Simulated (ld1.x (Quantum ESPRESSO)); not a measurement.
## Cutoff test, iron, TM

- Element: Fe
- Generator: ld1.x (Quantum ESPRESSO) 7.5
- Type: norm-conserving Troullier–Martins (Kleinman–Bylander form)
- Functional: LDA (PZ)
- Relativity: scalar-relativistic
- Frozen core: [Ne]
- Valence charge: 16
- Reference configuration: 3s2 3p6 3d6 4s0 4p0 (charge +2)
- Partial waves: 3s (bound): rc 1.38 bohr; 3p (bound): rc 1.14 bohr; 3d (bound): rc 1.82 bohr
- Local potential: all-electron potential smoothed inside 1.24 bohr (lloc = -1)
- Core correction: Bessel-smoothed model core inside 1.10 bohr

The pseudo-atom Hamiltonian at the reference potential is diagonalised in spherical Bessel functions j_l(qr) that vanish at 20 bohr, with q² up to the cutoff. All-electron valence levels (Ry): 3s -8.2355, 4s -1.4968, 3p -5.7680, 4p -1.0527, 3d -1.9133.

Question: How do the lowest levels (Ry) of each channel move with the cutoff, and are there ghosts?

Answer:

```csv
cutoff (Ry),s #1,s #2,p #1,p #2,p #3,d #1,d #2,f #1,Σ f·Δε (mRy)
8,-7.5588,-1.3572,-2.9228,-0.7304,-0.3367,-0.7083,-0.3242,-0.2704,25654.8
18,-8.2052,-1.4942,-4.5990,-0.9244,-0.3908,-0.8587,-0.3674,-0.2706,13402.5
40,-8.2268,-1.4986,-5.6726,-1.0401,-0.4212,-1.5725,-0.4843,-0.2707,2634.6
60,-8.2347,-1.4993,-5.7636,-1.0517,-0.4243,-1.8836,-0.5102,-0.2707,206.7
110,-8.2354,-1.4994,-5.7677,-1.0524,-0.4245,-1.9130,-0.5123,-0.2707,3.4
180,-8.2355,-1.4995,-5.7680,-1.0524,-0.4245,-1.9133,-0.5124,-0.2707,0.0
400,-8.2355,-1.4995,-5.7680,-1.0524,-0.4245,-1.9133,-0.5124,-0.2707,0.0
```

Result: no extra level below or beside the all-electron valence levels (s, p, d, f tested); 10 mRy is reached at 90 Ry and 1 mRy at 140 Ry.

The calculation behind this took 1.4 s (wall time) on one thread (processor not recorded).
